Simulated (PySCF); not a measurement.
**C7H15: g tensor and hyperfine couplings**

Compound: C7H15 (doublet state).
Z-matrix (Å and degrees, GFN2-xTB geometry), rows numbered from 1:
```
C 
C   1  1.5229
C   2  1.5423  1  111.82
C   3  1.5389  2  109.51  1  -177.77
C   3  1.4913  2  112.20  1    57.90
C   5  1.4857  3  119.56  2  -124.79
C   5  1.4852  3  121.04  2    66.26
H   1  1.0879  2  110.57  3    60.12
H   1  1.0878  2  110.69  3  -179.70
H   1  1.0876  2  110.13  3   -59.52
H   2  1.0912  1  109.35  3   121.43
H   2  1.0924  1  109.63  3  -120.74
H   3  1.0959  2  107.48  1   -60.84
H   4  1.0875  3  110.18  2   178.19
H   4  1.0868  3  110.69  2   -61.81
H   4  1.0879  3  110.34  2    58.29
H   6  1.0902  5  111.07  3    39.30
H   6  1.0893  5  111.11  3   160.63
H   6  1.0984  5  111.50  3   -79.81
H   7  1.0974  5  111.42  3   100.85
H   7  1.0925  5  110.88  3  -140.71
H   7  1.0869  5  111.57  3   -19.63
```

The hyperfine couplings belong to this conformer and change with its torsions.

Identity: `C[C](C)[C@@H](C)CC` [radical].

The calculation used PySCF, UKS B3LYP, pcH-1 on C H, non-relativistic, mean-field spin-orbit, GIAO. One conformer (not necessarily the lowest) at the GFN2-xTB geometry, without solvent, vibrations or thermal averaging. Couplings are sensitive to structure, and on GFN2-xTB geometries they can be far from those on DFT ones. The SCF solution wasn't tested for stability.

```json
{
 "g1, g2, g3": "2.00216, 2.00288, 2.00290",
 "g_iso": "2.00265",
 "Form of g": "close to axial: the two nearest values differ by 3 % of g3 − g1",
 "⟨S²⟩": "0.7541 (exact 0.7500)",
 "HOMO–LUMO gap, α and β orbitals": "5.59, 7.64 eV"
}
```

Isotropic coupling and dipolar principal values T1 to T3, in MHz:

```json
{"atom": "C1", "isotope": "13C", "a_iso": "5.2", "T1": "-1.5", "T2": "-0.3", "T3": "1.8", "Mulliken spin population": "0.00"}
{"atom": "C2", "isotope": "13C", "a_iso": "43.1", "T1": "-4.0", "T2": "-3.4", "T3": "7.4", "Mulliken spin population": "0.03"}
{"atom": "C3", "isotope": "13C", "a_iso": "-30.1", "T1": "-1.8", "T2": "-0.4", "T3": "2.2", "Mulliken spin population": "-0.07"}
{"atom": "C4", "isotope": "13C", "a_iso": "51.6", "T1": "-4.1", "T2": "-3.9", "T3": "8.1", "Mulliken spin population": "0.03"}
{"atom": "C5", "isotope": "13C", "a_iso": "101.9", "T1": "-81.3", "T2": "-81.3", "T3": "162.5", "Mulliken spin population": "0.98"}
{"atom": "C6", "isotope": "13C", "a_iso": "-33.4", "T1": "-1.8", "T2": "-0.6", "T3": "2.4", "Mulliken spin population": "-0.09"}
{"atom": "C7", "isotope": "13C", "a_iso": "-32.8", "T1": "-1.8", "T2": "-0.7", "T3": "2.5", "Mulliken spin population": "-0.08"}
{"atom": "H8", "isotope": "1H", "a_iso": "0.4", "T1": "-2.1", "T2": "-1.8", "T3": "3.9", "Mulliken spin population": "0.00"}
{"atom": "H9", "isotope": "1H", "a_iso": "-0.8", "T1": "-1.7", "T2": "-1.1", "T3": "2.7", "Mulliken spin population": "0.00"}
{"atom": "H10", "isotope": "1H", "a_iso": "0.4", "T1": "-6.0", "T2": "-3.7", "T3": "9.7", "Mulliken spin population": "0.00"}
{"atom": "H11", "isotope": "1H", "a_iso": "-2.8", "T1": "-3.7", "T2": "-2.2", "T3": "5.9", "Mulliken spin population": "0.00"}
{"atom": "H12", "isotope": "1H", "a_iso": "2.3", "T1": "-2.9", "T2": "-1.5", "T3": "4.4", "Mulliken spin population": "0.00"}
{"atom": "H13", "isotope": "1H", "a_iso": "2.7", "T1": "-5.4", "T2": "-3.8", "T3": "9.2", "Mulliken spin population": "0.00"}
{"atom": "H14", "isotope": "1H", "a_iso": "-2.5", "T1": "-4.8", "T2": "-1.9", "T3": "6.7", "Mulliken spin population": "0.00"}
{"atom": "H15", "isotope": "1H", "a_iso": "-2.6", "T1": "-3.9", "T2": "-2.1", "T3": "6.0", "Mulliken spin population": "0.00"}
{"atom": "H16", "isotope": "1H", "a_iso": "12.6", "T1": "-2.9", "T2": "-1.5", "T3": "4.3", "Mulliken spin population": "0.01"}
{"atom": "H17", "isotope": "1H", "a_iso": "44.5", "T1": "-4.8", "T2": "-4.3", "T3": "9.1", "Mulliken spin population": "0.02"}
{"atom": "H18", "isotope": "1H", "a_iso": "25.9", "T1": "-4.8", "T2": "-4.0", "T3": "8.8", "Mulliken spin population": "0.01"}
{"atom": "H19", "isotope": "1H", "a_iso": "137.9", "T1": "-4.8", "T2": "-3.5", "T3": "8.3", "Mulliken spin population": "0.06"}
{"atom": "H20", "isotope": "1H", "a_iso": "128.1", "T1": "-4.8", "T2": "-3.5", "T3": "8.3", "Mulliken spin population": "0.06"}
{"atom": "H21", "isotope": "1H", "a_iso": "65.4", "T1": "-4.7", "T2": "-4.5", "T3": "9.2", "Mulliken spin population": "0.03"}
{"atom": "H22", "isotope": "1H", "a_iso": "10.9", "T1": "-4.9", "T2": "-3.8", "T3": "8.7", "Mulliken spin population": "0.00"}
```

Largest spin populations (Mulliken): C5 (+0.98), C6 (-0.09), C7 (-0.08) and C3 (-0.07). C5 is the only atom above +0.15. The angles at C5 add up to 359.1°, so it is planar.

Under fast tumbling the dipolar parts average out, and these isotropic splittings remain: 6 × 1H (H17 (×6), I = 1/2, 7 lines) with 2.45 mT, 1 × 1H (H11, I = 1/2, 2 lines) with 0.10 mT, 1 × 1H (H13, I = 1/2, 2 lines) with 0.10 mT, 3 × 1H (H14/H15/H16, I = 1/2, 4 lines) with 0.09 mT and 1 × 1H (H12, I = 1/2, 2 lines) with 0.08 mT.

Means are taken over nuclei equivalent by connectivity, which assumes that they swap fast. The six 1H nuclei of mean +68.8 MHz run from 10.9 to 137.9 MHz in the frozen geometry. The three 1H nuclei of mean +2.5 MHz run from -2.6 to 12.6 MHz in the frozen geometry.

The 13C coupling of C5 (101.9 MHz) shows only in satellite lines or after enrichment, since that isotope makes up about 1.07 % of natural carbon.

The spin density at the nucleus, in bohr⁻³, is negative for C6/C7 (-0.0294) and C3 (-0.0268), for instance. A restricted open-shell determinant has no negative spin density anywhere; here it arises because α and β orbitals differ (spin polarisation).

The run took 91 s (grids of density and orbitals included) on an Arm Neoverse V2 with one thread, no GPU, shared host with 96 logical CPUs at a one-minute load of 44, and the process peaked at 1.0 GiB of memory.
